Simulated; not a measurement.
Coupled-cluster diagnostics for the cluster Mg₄O₄.

Geometry of the singlet (PBE-D4/def2-SVP):

Cartesian coordinates in Å:
```
Mg -0.6391 -2.2649 -0.7093
Mg -1.1258 0.3185 0.9955
Mg 1.2758 -0.0633 -0.9701
Mg 0.1964 2.8237 1.3077
O 0.9627 0.8637 0.8083
O 0.0934 1.4749 -0.3761
O -1.6853 -1.3885 0.5286
O 0.9219 -1.7641 -1.5846
```

Correlated methods freeze 8 core orbitals; core or outer-core shells of Mg are correlated, in sets that lack core-valence functions. The geometry of the singlet was relaxed on an unsound state (restricted singlet, unstable towards broken spin symmetry at other levels and untested here). Another isomer (singlet) lies 3.93 eV lower at PBE0-D4/def2-TZVP; other spin states weren't run for this one.

Question: Estimate the CCSD(T) correlation energy, the shares of MP2 and (T), T1 and the reference's ⟨S²⟩ for: charge 0, singlet, own geometry in def2-SVP; and the rough time on 4 threads of Arm Neoverse V2 on a shared host.

Answer: 
| state | basis | correlation (eV) | MP2 share (%) | (T) share (%) | T1 | ⟨S²⟩ (pure) | wall time | remarks |
| --- | --- | --- | --- | --- | --- | --- | --- | --- |
| charge 0, singlet, own geometry | def2-SVP | -26.114 | 96.1 | 3.4 | 0.018 | 0.00 (0.00) | 40 s | restricted SCF unstable |
Customary marks for T1 are 0.02 (closed shells), 0.045 (open shells) and about 0.05 (3d metals). T1 stays under 0.02 throughout.
